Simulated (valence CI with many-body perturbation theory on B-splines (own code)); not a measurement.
## Bk¹⁶⁺: fill in the table

Calculated by relativistic CI+MBPT: three valence electrons over a frozen Dirac-Fock core [Xe] 4f14 5d10, a basis of 7 s, 7 p, 7 d, 7 f, 4 g, 2 h functions for each j, with the one-electron correlation potential Σ1 (screened to all orders), the two-electron term Σ2, the three-electron term Σ3, Breit, model QED; selected single and double excitations, second order for the rest, scaled by the run's own slope (own B-spline code, finite nucleus).

No measured levels were compared; by estimate terms of the open shell hold to a few per cent of their energy, and close levels can change places; configurations with another count of f electrons can be misplaced by thousands of cm⁻¹. The lowest computed level is not the ground level that NIST lists (2F°5/2, for many ions itself from theory).

| Level | E (cm⁻¹) |
| --- | --- |
| (6s^2 6p1/2) J=1/2 | 0.0 |
| (5f5/2 6s^2) J=5/2 | 9288 |
| (5f7/2 6s^2) J=7/2 | 27927 |
| (6s^2 6p3/2) J=3/2 | ? |
| (5f5/2 6s 6p1/2) J=5/2 [a] | ? |
| (5f5/2 6s 6p1/2) J=7/2 | 226180 |
| (5f5/2 6s 6p1/2) J=3/2 | 227060 |
| (6s 6p1/2^2) J=1/2 | 227770 |
| (5f5/2^2 6s) J=7/2 | 228850 |
| (5f5/2 6s 6p1/2) J=5/2 [b] | 230630 |
| (5f5/2^2 6s) J=9/2 | ? |
| (5f7/2 6s 6p1/2) J=7/2 [a] | 235390 |
| (5f5/2^2 6s) J=3/2 | 242850 |
| (5f7/2 6s 6p1/2) J=9/2 | ? |
| (5f5/2^2 6s) J=5/2 | ? |
| (5f5/2 5f7/2 6s) J=11/2 [a] | ? |
| (5f7/2 6s 6p1/2) J=7/2 [b] | 251570 |
| (5f5/2 5f7/2 6s) J=7/2 [a] | 253060 |
| (5f7/2 6s 6p1/2) J=5/2 | 253430 |
| (5f5/2 5f7/2 6s) J=9/2 [a] | 256840 |

Levels are named by their leading jj configuration (3d3/2^4 stands for four electrons in 3d with j = 3/2), which in mixed levels can hold well under half, so a name can repeat and another be missing. Letters in brackets count levels of one name in rising energy.

Problem. The levels stand in rising order. What does the calculation give for the missing energies?

Solution. (6s^2 6p3/2) J=3/2 201340; (5f5/2 6s 6p1/2) J=5/2 [a] 212290; (5f5/2^2 6s) J=9/2 233730; (5f7/2 6s 6p1/2) J=9/2 243940; (5f5/2^2 6s) J=5/2 245720; (5f5/2 5f7/2 6s) J=11/2 [a] 247230.

Cost: the run behind this took 2.3 min on one thread of Intel Xeon at 2.3 GHz. The host was shared with other jobs.
